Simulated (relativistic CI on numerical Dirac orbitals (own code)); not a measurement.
Electric-dipole lines of Lr LXXII

Computed by Dirac-Coulomb-Breit CI, orbitals from a KLI potential per configuration, a model potential for QED, unscaled Slater integrals (own radial code, finite nucleus).

Configuration list (outside the closed core [Ar] 3d10): 4s²4p², 4s²4p4d, 4s4p³, 4s²4d², 4p⁴, 4s²4p4f, 4s4p²4d, 4s²4f², 4s4p²4f, 4p²4d², 4s²4d4f, 4s4p4d², 4p³4d, 4p²4f², 4s4p4d4f, 4p³4f. Levels of other configurations are missing.

| λ vac (Å) | Lower | Upper | A (s⁻¹) | gf | Branching (%) |
| --- | --- | --- | --- | --- | --- |
| 14.076 | 4s²4p4d ³F°2 [6] | 4s²4d² ³F2 [57] | 1.58e+13 | 2.35e+00 | 43.5 |
| 14.199 | 4s4p²4d ³D1 [10] | 4s4p4d² ³D°1 [92] | 2.51e+13 | 2.28e+00 | 98.5 |
| 14.229 | 4s4p²4d ³D2 [11] | 4s4p4d² ³D°2 [93] | 2.76e+13 | 4.18e+00 | 88.3 |
| 14.245 | 4s²4p² ³P0 [1] | 4s²4p4d ³D°1 [7] | 2.53e+13 | 2.31e+00 | 99.8 |
| 14.278 | 4s²4p² ³P1 [2] | 4s²4p4d ³P°1 [31] | 1.68e+13 | 1.54e+00 | 87.6 |
| 14.302 | 4s4p³ ¹P°1 [5] | 4s4p²4d ³F2 [52] | 1.38e+13 | 2.12e+00 | 45.5 |
| 14.321 | 4s4p³ ³P°2 [4] | 4s4p²4d ³G3 [50] | 6.55e+12 | 1.41e+00 | 42.3 |
| 14.327 | 4s²4p² ³P1 [2] | 4s²4p4d ³D°2 [28] | 8.96e+12 | 1.38e+00 | 39.2 |
| 14.339 | 4s²4p4f ³D3 [18] | 4s²4d4f ³F°3 [170] | 1.45e+13 | 3.13e+00 | 71.6 |
| 14.340 | 4s²4p4f ³G4 [19] | 4s²4d4f ³H°5 [171] | 1.69e+13 | 5.72e+00 | 97.0 |
| 14.345 | 4s4p³ ¹P°1 [5] | 4s4p²4d ³D1 [51] | 2.39e+13 | 2.21e+00 | 77.2 |
| 14.346 | 4s4p³ ³P°2 [4] | 4s4p²4d ³D2 [48] | 1.91e+13 | 2.95e+00 | 93.2 |
| 14.411 | 4s²4p² ¹D2 [3] | 4s²4p4d ³F°3 [29] | 1.46e+13 | 3.18e+00 | 99.9 |
| 14.412 | 4s4p³ ³P°2 [4] | 4s4p²4d ³D3 [46] | 1.04e+13 | 2.27e+00 | 66.8 |
| 14.436 | 4s²4p² ¹D2 [3] | 4s²4p4d ³D°2 [28] | 1.39e+13 | 2.17e+00 | 60.7 |
| 14.456 | 4s²4p4f ³G3 [16] | 4s²4d4f ³H°4 [153] | 1.87e+13 | 5.27e+00 | 98.6 |
| 14.555 | 4s²4p4d ³F°3 [9] | 4s²4d² ¹G4 [77] | 1.19e+13 | 3.39e+00 | 98.8 |
| 14.626 | 4s²4p4d ³D°1 [7] | 4s²4d² ³F2 [57] | 2.04e+13 | 3.27e+00 | 56.0 |
| 15.695 | 4s²4p4d ³F°3 [9] | 4s4p²4d ¹F3 [70] | 7.95e+12 | 2.06e+00 | 75.2 |
| 15.713 | 4s²4p4d ³F°2 [6] | 4s4p²4d ³G3 [50] | 8.82e+12 | 2.29e+00 | 56.9 |
| 15.739 | 4s²4p² ¹D2 [3] | 4s4p³ ³S°1 [25] | 1.15e+13 | 1.28e+00 | 67.8 |
| 15.807 | 4s²4p² ¹D2 [3] | 4s4p³ ¹D°2 [24] | 1.25e+13 | 2.34e+00 | 98.6 |
| 15.834 | 4s²4p4f ³D3 [18] | 4s4p²4f ³F°4 [149] | 9.71e+12 | 3.29e+00 | 72.5 |
| 15.888 | 4s²4p4d ³D°1 [7] | 4s4p²4d ³F2 [52] | 1.32e+13 | 2.51e+00 | 43.6 |
| 15.890 | 4s²4p4f ³G4 [19] | 4s4p²4f ³G°5 [147] | 7.94e+12 | 3.31e+00 | 92.1 |
| 16.020 | 4s²4p4d ³F°3 [9] | 4s4p²4d ³F4 [65] | 6.18e+12 | 2.14e+00 | 80.3 |
| 16.042 | 4s²4p4d ³P°2 [8] | 4s4p²4d ³D3 [64] | 1.10e+13 | 2.98e+00 | 89.6 |
| 31.158 | 4s²4p² ³P2 [14] | 4s²4p4d ³D°3 [38] | 2.85e+12 | 2.90e+00 | 98.4 |
| 31.901 | 4s²4p² ³P1 [2] | 4s²4p4d ³P°2 [8] | 1.45e+12 | 1.11e+00 | 88.0 |
| 32.284 | 4s²4p² ¹D2 [3] | 4s²4p4d ³F°3 [9] | 1.31e+12 | 1.43e+00 | 100.0 |

Terms are leading LS components. Brackets give the number of a level in order of energy, since labels repeat. The list gives strong lines, with weight on those to low levels, without lines whose two gauges differ by over a factor of 2.5, among the lowest 200 of 878 levels, so that lines to higher ones, which can be the strongest, are missing. Levels whose partners in the same complex of configurations lie outside the list can be far off, and so can their lines. Rates are taken at the computed energies, electric ones in the length gauge.

At this charge energies of transitions that change n are usually good to better than 1 %, and those within a shell (Δn = 0) to a few per cent.

(1) From the table, what is the radiative lifetime of 4s²4d² ³F2?

Answers

(1) The listed rates from this level add up to about 3.62e+13 s⁻¹, 100 % of its decay; with all channels τ = 2.75e-14 s.

LS names give the leading component of a level, which can be under half, so a name can repeat, a term be missing and a line seem to break the LS rules.

The calculation behind this took 1.5 s of wall time on one thread (processor not recorded).
